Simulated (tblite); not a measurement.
C₆H₁₂OSi.
Z-matrix (Å and degrees, GFN2-xTB geometry), rows numbered from 1:
```
C 
C   1  1.3290
C   2  1.5023  1  121.44
C   2  1.4715  1  123.80  3  -178.83
Si  4  1.9076  2  123.12  1    49.75
C   4  1.5447  2  121.20  1   -29.10
O   6  1.4002  4  115.74  5   109.35
C   7  1.4081  6  113.15  4    76.62
H   1  1.0764  2  121.52  3    -1.32
H   1  1.0763  2  122.31  3   178.99
H   3  1.0867  2  111.11  1    -2.78
H   3  1.0899  2  109.99  1  -123.34
H   3  1.0903  2  110.44  1   117.79
H   4  1.0862  2  112.87  1  -166.02
H   5  1.4485  4  117.48  6  -102.97
H   5  1.4501  4  116.40  6   104.63
H   6  1.0908  4  115.11  5  -116.43
H   8  1.0960  7  111.53  6   -58.49
H   8  1.0885  7  106.79  6  -178.05
H   8  1.0972  7  110.95  6    62.57
```

Computed with GFN2-xTB (tblite): harmonic, unscaled wavenumbers at the GFN2-xTB geometry, gas phase. Against measured fundamentals such values can be off by several per cent, at times by over 20. Modes of hydrogen on silicon can be 10 to 20 % off. One conformer, not necessarily the lowest.

Harmonic wavenumbers (cm⁻¹): 44.3, 89.1, 117.2, 146.6, 158.8, 197.6, 213.8, 309.5, 339.8, 408.0, 434.5, 476.0, 496.7, 508.6, 524.1, 646.2, 707.0, 742.6, 762.2, 856.6, 865.4, 937.7, 972.1, 1000.9, 1014.8, 1034.6, 1044.0, 1080.5, 1119.4, 1131.9, 1166.8, 1207.3, 1277.9, 1343.6, 1398.2, 1402.4, 1424.0, 1469.0, 1484.2, 1489.3, 1491.3, 1699.4, 2374.7, 2394.0, 2900.1, 2919.4, 2926.7, 2993.9, 3006.7, 3012.4, 3021.0, 3044.8, 3106.9, 3127.7.

A = 2108, B = 1235, C = 949.1 MHz; mass 128.066 u (most abundant isotopes); point group C1, symmetry number 1.

Q: What is the zero-point energy?

A: Half the sum of the wavenumbers: 35031 cm⁻¹ = 100.16 kcal/mol.

Q: What is S at 298.15 K and 1 bar for an ideal gas of classical rigid rotors and harmonic oscillators?

A: Translation 40.48, rotation 29.25, vibration 30.80: S = 100.5 cal/(mol K).

Q: And Cp and H(298.15 K) − H(0)?

A: Cp = 41.17 cal/(mol K), of which vibrations give 33.22 (their classical limit is 54 R = 107.3); H(298.15 K) − H(0) = 7.32 kcal/mol without the zero-point energy, 4.95 from vibrations.

Q: How do the functions run with temperature in this model?

A: 
```tsv
T (K)	S (cal/(mol K))	Cp (cal/(mol K))	H − H(0) (kcal/mol)	G − H(0) (kcal/mol)	ln q(vib)
100	69.5	19.4	1.31	-5.64	1.65
200	86.4	30.4	3.81	-13.47	4.39
300	100.8	41.4	7.40	-22.84	7.19
500	126.6	60.3	17.66	-45.64	12.77
800	159.3	78.6	38.73	-88.68	20.74
1000	177.7	86.7	55.30	-122.42	25.67
```

q(vib) and H(0) count from the zero-point level.

Q: Blend soft modes into free rotors: weight 1/[1 + (100 cm⁻¹/ν̃)⁴] for the oscillator and the rest for a rotor with moment μB/(μ + B), μ = h/(8π²ν), B = 10⁻⁴⁴ kg m². What vibrational entropy results?

A: 28.83 cal/(mol K) in place of 30.80, which changes −T·S at 298.15 K by +0.59 kcal/mol.

Hindered rotation and anharmonicity are outside this model. Other conformers, if any are populated, would add a mixing term that is left out. The structure is chiral; the term R ln 2 for an equal mix with its mirror image is left out.

The GFN2-xTB harmonic vibrations run behind this (20 atoms in its input) took 2.8 s (wall time) on one thread of Intel Xeon at 2.5 GHz, with a peak memory of 0.18 GiB. The host was shared with other jobs.
